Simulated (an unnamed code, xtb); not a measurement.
**C4H6F2OSe: which of two isomers lies lower**

Structure a: `CC(=O)C(F)(F)C[SeH]`, a singlet. Structure b: `C[Se]CC(=O)C(F)F`, a singlet. Both are isolated molecules in the gas phase, relaxed with PBE-D3(BJ)/def2-SVP; the shapes shown needn't be the lowest conformers.

a (Å):

```xyz
14

C    -1.9067    0.4279    0.5526
C    -1.1981    0.4875   -0.7739
C     0.2596   -0.0609   -0.7756
C     1.0879    0.3302   -1.9819
F     0.8850    0.2905    0.3919
F     0.1304   -1.4412   -0.7498
O    -1.6982    0.8820   -1.8121
Se    1.4684    2.2601   -2.0886
H    -1.8215   -0.5924    0.9790
H    -2.9660    0.7134    0.4284
H    -1.4038    1.1103    1.2682
H     2.0646   -0.1860   -1.9164
H     0.5673    0.0091   -2.9011
H     0.1309    2.5791   -2.6478
```

b (Å):

```yaml
atoms:
  - { symbol: C, position_ang: [-1.3035, 2.4561, -0.0678] }
  - { symbol: C, position_ang: [-1.4727, -0.1422, -1.4157] }
  - { symbol: C, position_ang: [0.0156, -0.2696, -1.2617] }
  - { symbol: C, position_ang: [0.8259, -0.6047, -2.5353] }
  - { symbol: F, position_ang: [0.1461, -0.2821, -3.6745] }
  - { symbol: F, position_ang: [1.0226, -1.9597, -2.5364] }
  - { symbol: O, position_ang: [0.6122, -0.1196, -0.2040] }
  - { symbol: Se, position_ang: [-1.7065, 1.7800, -1.8604] }
  - { symbol: H, position_ang: [-2.1371, 2.2405, 0.6268] }
  - { symbol: H, position_ang: [-0.3684, 1.9865, 0.2961] }
  - { symbol: H, position_ang: [-1.1640, 3.5494, -0.1619] }
  - { symbol: H, position_ang: [-2.0089, -0.3774, -0.4781] }
  - { symbol: H, position_ang: [-1.8796, -0.7074, -2.2740] }
  - { symbol: H, position_ang: [1.8140, -0.0931, -2.5272] }
```

Runs give these differences E(b) − E(a): GFN2-xTB +5.5 kcal/mol; HF/STO-3G +6.8 kcal/mol (at GFN2-xTB geometries); r2SCAN-D4/def2-SVP +8.8 kcal/mol (at GFN2-xTB geometries).

Q: Estimate E(b) − E(a) at the level CCSD(T)/def2-SVP + ΔMP2/def2-TZVPP.

A: Calculated at CCSD(T)/def2-SVP + ΔMP2/def2-TZVPP: E(b) − E(a) = +5.7 kcal/mol, so structure a lies lower.

How the difference moves with the method:

```json
{"level": "GFN2-xTB", "geometry": "GFN2-xTB", "E(b) − E(a) (kcal/mol)": "+5.5", "departure from the last row (kcal/mol)": "−0.2", "job, with rough time for the two": "optimisation"}
{"level": "HF/STO-3G", "geometry": "GFN2-xTB", "E(b) − E(a) (kcal/mol)": "+6.8", "departure from the last row (kcal/mol)": "+1.2", "job, with rough time for the two": "single point, 0.56 s"}
{"level": "r2SCAN-D4/def2-SVP", "geometry": "GFN2-xTB", "E(b) − E(a) (kcal/mol)": "+8.8", "departure from the last row (kcal/mol)": "+3.1", "job, with rough time for the two": "single point, 4.6 s"}
{"level": "PBE-D3(BJ)/def2-SVP", "geometry": "PBE-D3(BJ)/def2-SVP", "E(b) − E(a) (kcal/mol)": "+6.9", "departure from the last row (kcal/mol)": "+1.3", "job, with rough time for the two": "optimisation, 47 s"}
{"level": "HF/def2-SVP", "geometry": "PBE-D3(BJ)/def2-SVP", "E(b) − E(a) (kcal/mol)": "+10.4", "departure from the last row (kcal/mol)": "+4.7", "job, with rough time for the two": "part of the CCSD(T) run"}
{"level": "MP2/def2-SVP", "geometry": "PBE-D3(BJ)/def2-SVP", "E(b) − E(a) (kcal/mol)": "+9.6", "departure from the last row (kcal/mol)": "+3.9", "job, with rough time for the two": "part of the CCSD(T) run"}
{"level": "CCSD(T)/def2-SVP", "geometry": "PBE-D3(BJ)/def2-SVP", "E(b) − E(a) (kcal/mol)": "+10.5", "departure from the last row (kcal/mol)": "+4.9", "job, with rough time for the two": "single point"}
{"level": "CCSD(T)/def2-SVP + ΔMP2/def2-TZVPP", "geometry": "PBE-D3(BJ)/def2-SVP", "E(b) − E(a) (kcal/mol)": "+5.7", "departure from the last row (kcal/mol)": "", "job, with rough time for the two": "single point, 3 min"}
```

As drawn, b has 1 C–Se, 1 C–H in place of 1 C–C, 1 Se–H.

The levels shown agree on the order. The largest departure from CCSD(T)/def2-SVP + ΔMP2/def2-TZVPP is that of CCSD(T)/def2-SVP, 4.9 kcal/mol. The last row adds to CCSD(T) the change of the MP2 difference between the two basis sets, here −4.9 kcal/mol, a large step that makes the value less sure.

With thermal terms from frequencies at re-optimised GFN2-xTB minima (ideal gas, soft modes damped towards free rotors, one conformer each, 298.15 K, 1 atm): the zero-point term adds +1.7 kcal/mol; ΔH is +7.3 and ΔG +7.2 kcal/mol.

The correlated steps freeze 16 core orbitals; the filled d shell of Se is correlated, in a basis made for valence electrons. Codes used: unnamed code, xtb 6.7.1; the last row on 4 threads of Arm Neoverse V2 on a shared host.
